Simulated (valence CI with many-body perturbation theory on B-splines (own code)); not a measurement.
**Forbidden lines of Fm18+**

Computed by configuration interaction combined with many-body perturbation theory (CI+MBPT): four valence electrons over a frozen Dirac-Fock core [Xe] 4f14 5d10, a basis of 8 s, 8 p, 9 d, 9 f, 6 g, 3 h, 2 i functions for each j, with the one-electron correlation potential Σ1 (screened to all orders), the two-electron term Σ2, the three-electron term Σ3, Breit, model QED; selected single and double excitations, second order for the rest, scaled by the run's own slope (own B-spline code, finite nucleus).

No measured levels were compared; by estimate terms of the open shell hold to a few per cent of their energy, and close levels can change places; configurations with another count of f electrons can be misplaced by thousands of cm⁻¹. Core correlation moves these levels by up to 16000 cm⁻¹, and in measured spectra 5 to 20 % of such shifts remained as error; rates that hang on mixing are uncertain with them.

Lines 1 to 50 of 57 in falling wavelength, among levels below 260910 cm⁻¹, chosen from the decays that carry over 1 % of a level's rate. Wavelengths and rates use the calculated energies, so an error of 2000 cm⁻¹ moves a line at 10550 Å by 21 % and its rate by three times that or more. Electric multipoles are in the length gauge, E1 and E2 with the static RPA response of the core. S is in atomic units (e²a₀⁴ for E2 and M2, e²a₀⁶ for E3), for M1 in squared Bohr magnetons. Weak lines are less certain than strong ones. Lines between different terms over intervals too small for the method are left out, as are lines whose strength nearly cancels. Where a level lies close to another of its J and parity, the split of strength between their lines is uncertain.

Levels are named by their leading jj configuration (3d3/2^4 stands for four electrons in 3d with j = 3/2), which in mixed levels can hold well under half, so a name can repeat and another be missing. Letters in brackets count levels of one name in rising energy.

```csv
λ vac (Å),Upper,Lower,Type,A (s⁻¹),S (a.u.)
12670,(5f5/2 5f7/2 6s^2) J=1,(5f5/2 5f7/2 6s^2) J=2,M1,4.45e+00,1.01e+00
10550,(5f5/2^2 6s^2) J=2,(5f5/2^2 6s^2) J=4,E2,4.55e-04,2.65e-01
9962,(5f5/2^2 5f7/2 6s) J=8 [a],(5f5/2^2 5f7/2 6s) J=7 [a],M1,3.19e+01,1.99e+01
9839,(5f5/2^2 5f7/2 6s) J=8 [b],(5f5/2^2 5f7/2 6s) J=7 [b],M1,1.85e+01,1.11e+01
9707,(5f7/2^2 6s^2) J=2,(5f5/2 6s^2 6p1/2) J=2,M1,5.51e+00,9.34e-01
9331,(5f7/2 6s^2 6p1/2) J=3,(5f7/2^2 6s^2) J=2,M1,2.53e+00,5.33e-01
8357,(5f5/2 6s^2 6p1/2) J=2,(5f5/2 5f7/2 6s^2) J=1,M1,4.15e+00,4.49e-01
6590,(5f5/2 5f7/2 6s^2) J=1,(5f5/2^2 6s^2) J=0,M1,5.23e+01,1.67e+00
6259,(5f5/2 5f7/2 6s^2) J=2,(5f5/2 5f7/2 6s^2) J=3,M1,2.72e+01,1.24e+00
6031,(5f5/2 5f7/2 6s^2) J=6,(5f5/2 5f7/2 6s^2) J=5,M1,7.79e+01,8.23e+00
5036,(5f5/2 6s^2 6p1/2) J=2,(5f5/2 5f7/2 6s^2) J=2,M1,3.59e+01,8.50e-01
4966,(5f5/2 5f7/2 6s^2) J=3,(5f5/2^2 6s^2) J=2,M1,1.62e+02,5.14e+00
4849,(5f7/2^2 6s^2) J=6,(5f5/2 5f7/2 6s^2) J=6,M1,5.09e+01,2.80e+00
4758,(5f7/2 6s^2 6p1/2) J=3,(5f5/2 6s^2 6p1/2) J=2,M1,8.61e+01,2.41e+00
4635,(5f5/2^2 5f7/2 6s) J=8 [b],(5f5/2^2 5f7/2 6s) J=8 [a],M1,1.05e+02,6.58e+00
4491,(5f7/2^2 6s^2) J=2,(5f5/2 5f7/2 6s^2) J=1,M1,6.00e+01,1.01e+00
4245,(5f5/2 5f7/2 6s^2) J=5,(5f5/2^2 6s^2) J=4,M1,2.89e+02,9.02e+00
3811,(5f7/2^2 6s^2) J=4,(5f5/2 5f7/2 6s^2) J=3,M1,2.10e+02,3.87e+00
3778,(5f5/2 6s^2 6p1/2) J=3,(5f5/2 5f7/2 6s^2) J=3,M1,2.16e+00,3.02e-02
3729,(5f7/2^2 6s^2) J=4,(5f5/2 5f7/2 6s^2) J=4,M1,1.82e+02,3.15e+00
3698,(5f5/2 6s^2 6p1/2) J=3,(5f5/2 5f7/2 6s^2) J=4,M1,1.27e+00,1.67e-02
3469,(5f5/2^2 6s^2) J=0,(5f5/2^2 6s^2) J=2,E2,5.03e-01,2.26e-01
3443,(5f5/2 5f7/2 6s^2) J=4,(5f5/2^2 6s^2) J=4,M1,1.03e+02,1.40e+00
3376,(5f5/2 5f7/2 6s^2) J=3,(5f5/2^2 6s^2) J=4,M1,1.07e+01,1.07e-01
3316,(5f7/2^2 6s^2) J=2,(5f5/2 5f7/2 6s^2) J=2,M1,2.10e+02,1.42e+00
3291,(5f7/2 6s^2 6p1/2) J=3,(5f5/2 6s^2 6p1/2) J=3,M1,1.66e+01,1.53e-01
3267,(5f7/2 6s^2 6p1/2) J=3,(5f7/2^2 6s^2) J=4,M1,4.38e+00,3.96e-02
3163,(5f5/2^2 5f7/2 6s) J=8 [b],(5f5/2^2 5f7/2 6s) J=7 [a],M1,1.25e+02,2.49e+00
3096,(5f7/2^2 6s^2) J=4,(5f5/2 5f7/2 6s^2) J=5,M1,2.87e+01,2.84e-01
2827,(5f7/2 6s^2 6p1/2) J=4,(5f5/2 6s^2 6p1/2) J=3,M1,5.12e+02,3.86e+00
2791,(5f5/2 6s^2 6p1/2) J=2,(5f5/2 5f7/2 6s^2) J=3,M1,1.37e+01,5.51e-02
2769,(5f5/2 5f7/2 6s^2) J=2,(5f5/2^2 6s^2) J=2,M1,2.15e+02,8.47e-01
2688,(5f7/2^2 6s^2) J=6,(5f5/2 5f7/2 6s^2) J=5,M1,2.81e+02,2.63e+00
2446,(5f7/2 6s^2 6p1/2) J=3,(5f5/2 5f7/2 6s^2) J=2,M1,2.29e+01,8.70e-02
2273,(5f5/2 5f7/2 6s^2) J=1,(5f5/2^2 6s^2) J=2,M1,3.43e+01,4.48e-02
2168,(5f7/2^2 6s^2) J=2,(5f5/2 5f7/2 6s^2) J=3,M1,1.18e+02,2.23e-01
2146,(5f5/2 6s^2 6p1/2) J=3,(5f5/2^2 6s^2) J=2,M1,4.24e+00,1.09e-02
2146,(5f5/2 6s^2 6p1/2) J=3,(5f5/2^2 6s^2) J=2,E2,7.68e-01,2.18e-01
1915,(5f7/2^2 6s^2) J=0,(5f5/2 5f7/2 6s^2) J=1,M1,1.27e+03,3.32e-01
1787,(5f5/2 6s^2 6p1/2) J=2,(5f5/2^2 6s^2) J=2,E2,4.77e+00,3.88e-01
1783,(5f5/2 6s^2 6p1/2) J=3,(5f5/2^2 6s^2) J=4,E2,1.14e+01,1.28e+00
1783,(5f5/2 6s^2 6p1/2) J=3,(5f5/2^2 6s^2) J=4,M1,1.82e+00,2.67e-03
1759,(5f7/2 6s^2 6p1/2) J=3,(5f5/2 5f7/2 6s^2) J=3,E2,4.34e+00,4.57e-01
1741,(5f7/2 6s^2 6p1/2) J=3,(5f5/2 5f7/2 6s^2) J=4,E2,4.93e+00,4.93e-01
1617,(5f7/2 6s^2 6p1/2) J=4,(5f5/2 5f7/2 6s^2) J=3,M1,1.13e+01,1.59e-02
1602,(5f7/2 6s^2 6p1/2) J=4,(5f5/2 5f7/2 6s^2) J=4,M1,9.31e+00,1.28e-02
1590,(5f7/2 6s^2 6p1/2) J=3,(5f5/2 5f7/2 6s^2) J=5,E2,6.87e+00,4.36e-01
1563,(6s^2 6p1/2^2) J=0,(5f7/2^2 6s^2) J=2,E2,3.04e+01,2.53e-01
1528,(5f5/2 6s^2 6p1/2) J=2,(5f5/2^2 6s^2) J=4,E2,1.68e+01,6.26e-01
1509,(5f7/2^2 6s^2) J=2,(5f5/2^2 6s^2) J=2,M1,5.92e+00,3.77e-03
```

Time and hardware: the run behind this took 8.3 min (wall time) on one thread of Intel Xeon at 2.3 GHz. The host was shared with other jobs, which can slow a run.
